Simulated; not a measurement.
Species: B+. Configuration: [He] 2s2. Calculated with a radial shooting solver on a logarithmic mesh with Libxc functionals: Dirac Kohn-Sham, XLYP, spin-unpolarised, spherical densities, point nucleus.

Normalised radial functions P(r) = r R(r) (large component), r in bohr:

r,1s1/2,2s1/2
0.02275,0.4248,0.1025
0.02525,0.4654,0.1122
0.02779,0.5058,0.1219
0.03083,0.5527,0.1332
0.03421,0.6029,0.1452
0.03766,0.6523,0.1570
0.04179,0.7089,0.1705
0.04637,0.7688,0.1847
0.05145,0.8316,0.1996
0.05664,0.8920,0.2138
0.06284,0.9596,0.2296
0.06973,1.0289,0.2456
0.07737,1.0992,0.2616
0.08517,1.1642,0.2761
0.0945,1.2336,0.2912
0.1049,1.3008,0.3053
0.1164,1.3642,0.3178
0.1281,1.4181,0.3274
0.1421,1.4696,0.3353
0.1577,1.5122,0.3396
0.1736,1.5418,0.3399
0.1926,1.5616,0.3353
0.2137,1.5669,0.3248
0.2371,1.5559,0.3075
0.261,1.5304,0.2847
0.2896,1.4854,0.2521
0.3214,1.4222,0.2105
0.3566,1.3414,0.1597
0.3925,1.2525,0.1044
0.4356,1.1428,0.0358
0.4833,1.0224,-0.0414
0.532,0.9050,-0.1191
0.5903,0.7751,-0.2087
0.655,0.6468,-0.3017
0.7268,0.5243,-0.3953
0.8,0.4199,-0.4794
0.8877,0.3193,-0.5649
0.985,0.2339,-0.6412
1.093,0.1644,-0.7044
1.203,0.1140,-0.7473
1.335,0.0730,-0.7741
1.481,0.0442,-0.7783
1.644,0.0251,-0.7595
1.809,0.0140,-0.7227
2.007,0.0069,-0.6644
2.228,0.0032,-0.5911
2.452,0.0014,-0.5146
2.721,0.0005,-0.4276
3.019,0.0002,-0.3418
3.35,0.0001,-0.2621
3.687,0.0000,-0.1970
4.091,0.0000,-0.1377
4.54,0.0000,-0.0905
5.037,0.0000,-0.0556
5.545,0.0000,-0.0333
6.153,0.0000,-0.0178

1s1/2: eigenvalue -194.39 eV, 0 radial nodes, <r> = 0.329 bohr, 90 % of the charge inside 0.592 bohr. 2s1/2: eigenvalue -19.446 eV, 1 radial node at r = 0.458 bohr, <r> = 1.78 bohr, 90 % of the charge inside 2.80 bohr.

Time and hardware: the calculation behind this took 0.05 s on one thread (processor not recorded).
